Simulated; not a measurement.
Ir II, configuration [Xe] 4f14 5d7 6s1 (the NIST ground configuration).

Method: scalar-relativistic Kohn-Sham, exchange-only PBE, spin-polarised, spherical densities, point nucleus; open shells are filled with parallel spins first (spin-orbit coupling, left out, can overturn this in heavy ions); computed with a radial shooting solver on a logarithmic mesh with Libxc functionals.

Energy parts (hartree):
part                   energy
total             -17822.6749
kinetic            19824.7867
electron-nucleus  -44216.8352
Hartree             6910.6297
exchange            -341.2561

Orbitals (lengths in bohr, moments of r in powers of bohr; <r^-3> diverges for s and p1/2):
orbital,occ.,eigenvalue (hartree),<r^-3>
1s up,1,-2798.369,-
1s down,1,-2798.368,-
2s up,1,-489.7425,-
2s down,1,-489.7357,-
2p up,3,-425.4416,23050
2p down,3,-425.4360,23050
3s up,1,-114.7375,-
3s down,1,-114.7349,-
3p up,3,-95.94082,5220
3p down,3,-95.93792,5220
3d up,5,-75.27063,657.5
3d down,5,-75.26568,657.5
4s up,1,-24.67495,-
4s down,1,-24.66795,-
4p up,3,-18.51153,1239
4p down,3,-18.50486,1238
4d up,5,-10.94899,135.2
4d down,5,-10.94106,135.3
4f up,7,-2.54545,24.94
4f down,7,-2.53248,25.04
5s up,1,-3.88747,-
5s down,1,-3.82984,-
5p up,3,-2.30494,196.2
5p down,3,-2.23004,200.4
5d up,5,-0.56401,10.86
5d down,2,-0.46644,11.06
6s up,1,-0.50525,-
6s down,0,-0.42223,-

The highest occupied level is 5d down at -12.693 eV. Summed over all electrons, <r^2> = 52.86 bohr^2, which gives a Langevin (diamagnetic) susceptibility term of -41.9 x 10^-6 cm^3/mol.

The calculation behind this took 0.34 s on one thread (processor not recorded).
